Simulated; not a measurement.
All-electron atom: Am III in [Rn] 5f7. All-electron calculation, non-relativistic Kohn-Sham, PBE, spin-polarised, spherical densities, point nucleus; open shells are filled with parallel spins first (spin-orbit coupling, left out, can overturn this in heavy ions); relativity is left out, which matters for an element this heavy. Program: a radial shooting solver on a logarithmic mesh with Libxc functionals.

Normalised radial functions P(r) = r R(r), r in bohr:

```
   r/bohr * 5d down, o 6s down, + 6p up (the largest magnitude, 1.22, reaches the edge; | marks zero, & curves that meet)
  0.00232                             &o
 0.003119                             & o
 0.004194                             & o
 0.005639                             & o
 0.007581                             *+o
  0.01019                             *+o
   0.0137                             * &
  0.01842                             o* +
  0.02477                            o| *+
   0.0333                          o  |   &
  0.04478                         o   |  +  *
   0.0602                          o  |+       *
  0.08094                          +  |o         *
   0.1088                        +    |    o    *
   0.1463                          +  | * o
   0.1967                   *       o |  +
   0.2645             *       o       |      +
   0.3556                     *    o  |  +
    0.478                       +     |      o   *
   0.6427                   +         |         o                *
   0.8641                            &|                          *
    1.162             o               |            +  *
    1.562        o                    |     *             +
      2.1              o              | *             +
    2.823                       o     *       +
    3.796                           o *  +
    5.103                             &+
```

5d down: eigenvalue -125.45 eV, 2 radial nodes at r = 0.153, 0.409 bohr, <r> = 0.824 bohr, 90 % of the charge inside 1.20 bohr. 6s down: eigenvalue -46.302 eV, 5 radial nodes at r = 0.0202, 0.0744, 0.182, 0.392, 0.841 bohr, <r> = 1.65 bohr, 90 % of the charge inside 2.35 bohr. 6p up: eigenvalue -34.492 eV, 4 radial nodes at r = 0.0634, 0.174, 0.394, 0.883 bohr, <r> = 1.82 bohr, 90 % of the charge inside 2.62 bohr.

Cost: the calculation behind this took 0.47 s of wall time on one thread (processor not recorded).
